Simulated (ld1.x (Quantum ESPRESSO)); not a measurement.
**Building the RRKJ potential for tin (Sn) (LDA (PZ), scalar-relativistic).**

ld1.x (Quantum ESPRESSO) 7.5 was run on this input:

```
&input
   title='Sn', zed=50., rel=1, dft='PZ', iswitch=3,
   config='[Kr] 4d10 5s2 5p0',
   nld=3, rlderiv=1.50, eminld=-13.0, emaxld=5.0, deld=0.04
 /
 &inputp
   pseudotype=2, tm=.false., lloc=-1, rcloc=1.30,
   nlcc=.true., new_core_ps=.true., rcore=0.65,
   file_pseudopw='Sn.UPF', file_wfcaegen='ae.wfc', file_wfcncgen='nc.wfc', file_beta='beta', file_chi='chi'
 /
3
4S  1  0   2.00   0.00  0.90  0.90  0.0
4P  2  1   6.00   0.00  1.35  1.35  0.0
4D  3  2  10.00   0.00  1.20  1.20  0.0
 &test
   configts(1)='4s2 4p6 4d10 5s2 5p0'
 /
```

Command:

```bash
ld1.x < Sn.in > Sn.out
```

The program printed (shortened: banner, matrices, multipoles, cross overlaps and the repeated all-electron block are left out):

```
[... start of the log left out ...]
     s(2S/2S) =  1.000000  <r> =   0.1256  <r2> =    0.0186  r(max) =   0.1068
     s(2P/2P) =  1.000000  <r> =   0.1096  <r2> =    0.0147  r(max) =   0.0853
     s(3S/3S) =  1.000000  <r> =   0.3399  <r2> =    0.1321  r(max) =   0.3090
     s(3P/3P) =  1.000000  <r> =   0.3381  <r2> =    0.1327  r(max) =   0.3013
     s(4S/4S) =  1.000000  <r> =   0.8182  <r2> =    0.7581  r(max) =   0.7412
     s(4P/4P) =  1.000000  <r> =   0.8854  <r2> =    0.8966  r(max) =   0.7890
     s(3D/3D) =  1.000000  <r> =   0.3148  <r2> =    0.1177  r(max) =   0.2498
     s(4D/4D) =  1.000000  <r> =   1.0929  <r2> =    1.4168  r(max) =   0.8829
     s(5S/5S) =  1.000000  <r> =   2.2045  <r2> =    5.4691  r(max) =   1.9406
     s(5P/5P) =  1.000000  <r> =   2.6440  <r2> =    7.8961  r(max) =   2.3117

     ------------------------ End of All-electron run ------------------------

     --------------------- Generating NC pseudopotential ---------------------

      Generating local potential from pseudized AE potential:
      Matching radius rcloc =   1.3000

      Local pseudo, rcloc= 1.301 Estimated cut-off energy=    14.29 Ry

      Computing core charge for nlcc:

       r > 0.65 : true rho core
      Core charge pseudized with two Bessel functions
      Integrated core pseudo-charge :  12.22

      Wfc   4S  rcut= 0.894  Estimated cut-off energy=      159.66 Ry
     l=   0 Node at 0.30512828
      This function has    1 nodes for 0 < r <    0.894

 %%%%%%%%%%%%%%%%%%%%%%%%%%%%%%%%%%%%%%%%%%%%%%%%%%%%%%%%%%%%%%%%%%%%%%%%%%%%%%
     Error in routine compute_phi (1):
     phi has nodes before r_c
 %%%%%%%%%%%%%%%%%%%%%%%%%%%%%%%%%%%%%%%%%%%%%%%%%%%%%%%%%%%%%%%%%%%%%%%%%%%%%%

     stopping ...
```

The run stopped because the RRKJ expansion in Bessel functions gave a pseudo-wave with a node inside its radius.

The run took about 0.11 s on one core of a shared server CPU.
